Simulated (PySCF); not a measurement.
# ¹⁵N chemical shifts

Non-relativistic, single conformer, gas phase, rapidly exchanging positions averaged. NMR shieldings at PBE0/pcSseg-1/GIAO; structure optimised with GFN2-xTB; PySCF 2.14.

Shieldings were converted by a linear fit to measured shifts: ¹⁵N: δ = -148.07 − 0.921σ (rms 6.3 ppm, 71 shifts vs CH3NO2, solution or neat liquid). Occasional misses reach two or three times the rms, and more in compound classes unlike the fitted ones.

Q: Give the ¹⁵N shifts of `C[SiH2]NCC1COC1`, `CCN(C[SiH3])C(C)=O`, `N#CC/C=C/[Si@@H](C#N)C=O`, `C=CCN(C)C(=O)CCCl`, `CC(C)[C@@H]([SiH3])C(N)=O`.

A: 
```csv
compound,environment,δ (ppm)
C[SiH2]NCC1COC1,"nitrogen bonded to C, Si, H",-362.4
CCN(C[SiH3])C(C)=O,amide-type nitrogen,-272.6
[N:1]#[C:2][CH2:3]/[CH:4]=[CH:5]/[Si@@H:6]([C:7]#[N:8])[CH:9]=[O:10],N8: nitrile nitrogen,-49.8
[N:1]#[C:2][CH2:3]/[CH:4]=[CH:5]/[Si@@H:6]([C:7]#[N:8])[CH:9]=[O:10],N1: nitrile nitrogen,-112.8
C=CCN(C)C(=O)CCCl,amide-type nitrogen,-277.2
CC(C)[C@@H]([SiH3])C(N)=O,amide-type nitrogen,-287.3
```

Timing: 5 timed runs behind this (PBE0/pcSseg-1 NMR shielding; inputs of 16 to 22 atoms) took 43 s to 2.6 min of wall time each (median 69 s), on one thread of various Arm Neoverse and Intel Xeon processors (where recorded). Some hosts were shared with other jobs, which can slow a run.
